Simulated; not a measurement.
**A barrier at the coupled-cluster level**

Start structure (SnH$_{2}$Cl$_{2}$O$_{2}$, closed shell), relaxed at PBE0-D4/def2-TZVP:

```
7
angstrom
Sn -0.3558 -0.0733 -0.1378
O 0.6921 0.9863 1.1020
O 0.8319 -0.5513 -1.5828
H 1.7556 -0.4656 -1.3260
Cl -2.1190 1.0887 -1.0218
Cl -1.1853 -1.9204 0.9562
H 0.3803 0.9357 2.0102
```

The step: SnH₂Cl₂O₂ ([OH][Sn]([OH])([Cl])[Cl]) → SnCl₂O ([O][Sn]([Cl])[Cl]) + H₂O (still joined by a long Sn–O bond); bonds formed: O2–H4; bonds broken: O3–H4; bonds weakened to dative contacts: Sn1–O2. Computed with an electronic-structure code (basis: def2-TZVPP and def2-QZVPP); correlated methods freeze the cores. Filled d shells of the heavier atoms are correlated. Core potentials replace the inner electrons of the atoms past krypton. The def2 sets are not built for correlating such inner shells, so the correlated values are less sure here. Extrapolation: Hartree–Fock as exp(−7.88 √X), correlation as X^−2.97. Energies below are by CCSD(T) at an estimated basis limit (MP2 extrapolated from triple and quadruple zeta, plus CCSD(T) − MP2 in triple zeta).

(1) What are the electronic barrier and the energy of the step, from the start structure to the end structure? (An estimate is asked for; the value comes from the calculation.)

No T1 diagnostic of these runs exceeds 0.018.

## Answers

(1) By the calculation: Barrier 1.947 eV; step energy 1.776 eV (uphill); reverse barrier, their difference, 0.171 eV. Barrier and step energy count from the start structure, the reverse barrier from the end structure.

The saddle point: One imaginary mode of 701i cm⁻¹.
| pair | start (Å) | saddle (Å) | end (Å) |
| --- | --- | --- | --- |
| O2–H4 | 3.02 | 1.10 | 0.97 |
| Sn1–O2 | 1.94 | 2.17 | 2.29 |
| O3–H4 | 0.96 | 1.46 | 2.56 |

Zero-point energy (harmonic, PBE0-D4): ZPE is 0.781 eV at the start and 0.728 eV at the saddle, so the barrier goes from 1.947 to 1.895 eV.

Labels in which every atom is bracketed show which atoms are joined, not bond orders.

For scale, one of the runs: CCSD(T)/def2-TZVPP, 224 basis functions, launched by `dft run in.yaml --threads 8 --pin off --events-out ev --progress --plain --max-ram 19148MiB`. Hardware: 8 CPU threads of an Intel Xeon Platinum 8488C, shared host. Wall time 49 s; peak host memory 4 GiB.
